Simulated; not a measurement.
GaMe2(k2-BH4) (C₂H₁₀BGa). Total charge 0; singlet. Geometry r2SCAN-D4/def2-SVP.

Cartesian coordinates in Å:
```
Ga 0.1152 -0.1591 0.1404
C 1.8842 0.4293 0.7258
H 1.9958 0.3223 1.8164
H 2.0611 1.4804 0.4539
H 2.6676 -0.1864 0.2545
C -0.8663 -1.8224 0.4378
H -1.8788 -1.7656 0.0116
H -0.9484 -2.0431 1.5139
H -0.3394 -2.6696 -0.0306
B -0.9682 1.3241 -1.0988
H -0.4507 2.3892 -1.3464
H -2.0702 1.0609 -1.5227
H -1.0302 1.2288 0.1850
H -0.1717 0.4114 -1.5408
```

Task: Estimate the orbital energies around the gap (eV) with HF/STO-3G, PBE-D4/def2-TZVP, revPBE-D4/def2-TZVP, PBE0-D4/def2-SVP, PBE0-D4/def2-TZVP.

Result: 
```json
{"orbital": "HOMO−13", "HF/STO-3G": "-14.24", "PBE-D4/def2-TZVP": "-19.85", "revPBE-D4/def2-TZVP": "-19.78", "PBE0-D4/def2-SVP": "-23.31", "PBE0-D4/def2-TZVP": "-23.22"}
{"orbital": "HOMO−12", "HF/STO-3G": "-14.19", "PBE-D4/def2-TZVP": "-19.83", "revPBE-D4/def2-TZVP": "-19.76", "PBE0-D4/def2-SVP": "-23.30", "PBE0-D4/def2-TZVP": "-23.22"}
{"orbital": "HOMO−11", "HF/STO-3G": "-14.03", "PBE-D4/def2-TZVP": "-17.02", "revPBE-D4/def2-TZVP": "-17.01", "PBE0-D4/def2-SVP": "-19.16", "PBE0-D4/def2-TZVP": "-19.37"}
{"orbital": "HOMO−10", "HF/STO-3G": "-13.93", "PBE-D4/def2-TZVP": "-16.72", "revPBE-D4/def2-TZVP": "-16.72", "PBE0-D4/def2-SVP": "-18.83", "PBE0-D4/def2-TZVP": "-19.06"}
{"orbital": "HOMO−9", "HF/STO-3G": "-13.58", "PBE-D4/def2-TZVP": "-14.00", "revPBE-D4/def2-TZVP": "-13.97", "PBE0-D4/def2-SVP": "-15.85", "PBE0-D4/def2-TZVP": "-15.98"}
{"orbital": "HOMO−8", "HF/STO-3G": "-12.87", "PBE-D4/def2-TZVP": "-9.98", "revPBE-D4/def2-TZVP": "-9.94", "PBE0-D4/def2-SVP": "-11.43", "PBE0-D4/def2-TZVP": "-11.49"}
{"orbital": "HOMO−7", "HF/STO-3G": "-11.73", "PBE-D4/def2-TZVP": "-9.95", "revPBE-D4/def2-TZVP": "-9.90", "PBE0-D4/def2-SVP": "-11.39", "PBE0-D4/def2-TZVP": "-11.45"}
{"orbital": "HOMO−6", "HF/STO-3G": "-11.11", "PBE-D4/def2-TZVP": "-9.73", "revPBE-D4/def2-TZVP": "-9.68", "PBE0-D4/def2-SVP": "-11.17", "PBE0-D4/def2-TZVP": "-11.24"}
{"orbital": "HOMO−5", "HF/STO-3G": "-10.42", "PBE-D4/def2-TZVP": "-9.72", "revPBE-D4/def2-TZVP": "-9.68", "PBE0-D4/def2-SVP": "-11.16", "PBE0-D4/def2-TZVP": "-11.24"}
{"orbital": "HOMO−4", "HF/STO-3G": "-9.29", "PBE-D4/def2-TZVP": "-9.66", "revPBE-D4/def2-TZVP": "-9.63", "PBE0-D4/def2-SVP": "-11.11", "PBE0-D4/def2-TZVP": "-11.17"}
{"orbital": "HOMO−3", "HF/STO-3G": "-9.02", "PBE-D4/def2-TZVP": "-8.75", "revPBE-D4/def2-TZVP": "-8.72", "PBE0-D4/def2-SVP": "-10.02", "PBE0-D4/def2-TZVP": "-10.08"}
{"orbital": "HOMO−2", "HF/STO-3G": "-8.88", "PBE-D4/def2-TZVP": "-7.83", "revPBE-D4/def2-TZVP": "-7.79", "PBE0-D4/def2-SVP": "-9.16", "PBE0-D4/def2-TZVP": "-9.24"}
{"orbital": "HOMO−1", "HF/STO-3G": "-8.45", "PBE-D4/def2-TZVP": "-7.53", "revPBE-D4/def2-TZVP": "-7.49", "PBE0-D4/def2-SVP": "-8.77", "PBE0-D4/def2-TZVP": "-8.82"}
{"orbital": "HOMO", "HF/STO-3G": "-7.90", "PBE-D4/def2-TZVP": "-6.91", "revPBE-D4/def2-TZVP": "-6.85", "PBE0-D4/def2-SVP": "-8.11", "PBE0-D4/def2-TZVP": "-8.14"}
{"orbital": "LUMO", "HF/STO-3G": "5.57", "PBE-D4/def2-TZVP": "-1.38", "revPBE-D4/def2-TZVP": "-1.26", "PBE0-D4/def2-SVP": "-0.48", "PBE0-D4/def2-TZVP": "-0.53"}
{"orbital": "LUMO+1", "HF/STO-3G": "9.66", "PBE-D4/def2-TZVP": "-0.46", "revPBE-D4/def2-TZVP": "-0.38", "PBE0-D4/def2-SVP": "0.63", "PBE0-D4/def2-TZVP": "0.32"}
{"orbital": "LUMO+2", "HF/STO-3G": "11.62", "PBE-D4/def2-TZVP": "0.79", "revPBE-D4/def2-TZVP": "0.86", "PBE0-D4/def2-SVP": "2.11", "PBE0-D4/def2-TZVP": "1.55"}
{"orbital": "LUMO+3", "HF/STO-3G": "14.96", "PBE-D4/def2-TZVP": "0.86", "revPBE-D4/def2-TZVP": "0.95", "PBE0-D4/def2-SVP": "2.11", "PBE0-D4/def2-TZVP": "1.73"}
{"orbital": "LUMO+4", "HF/STO-3G": "16.15", "PBE-D4/def2-TZVP": "1.14", "revPBE-D4/def2-TZVP": "1.20", "PBE0-D4/def2-SVP": "2.52", "PBE0-D4/def2-TZVP": "1.95"}
{"orbital": "LUMO+5", "HF/STO-3G": "18.42", "PBE-D4/def2-TZVP": "1.70", "revPBE-D4/def2-TZVP": "1.72", "PBE0-D4/def2-SVP": "3.22", "PBE0-D4/def2-TZVP": "2.40"}
```

Timing: 5 timed runs behind this (inputs of 14 atoms) needed 0.46 to 3.8 s of wall time each (median 2.8 s), on 2 threads of AMD EPYC 7R13. For example: revPBE-D4/def2-TZVP single point, 2.5 s; PBE0-D4/def2-SVP single point, 2.8 s; PBE-D4/def2-TZVP single point, 3.1 s; PBE0-D4/def2-TZVP single point, 3.8 s. Launch command: `dft run in.yaml --threads 2 --pin off --events-out ev --progress --plain --max-ram 32768MiB --backend cpu`. This isn't a like-for-like benchmark. The hosts were shared, and the program was a development build.
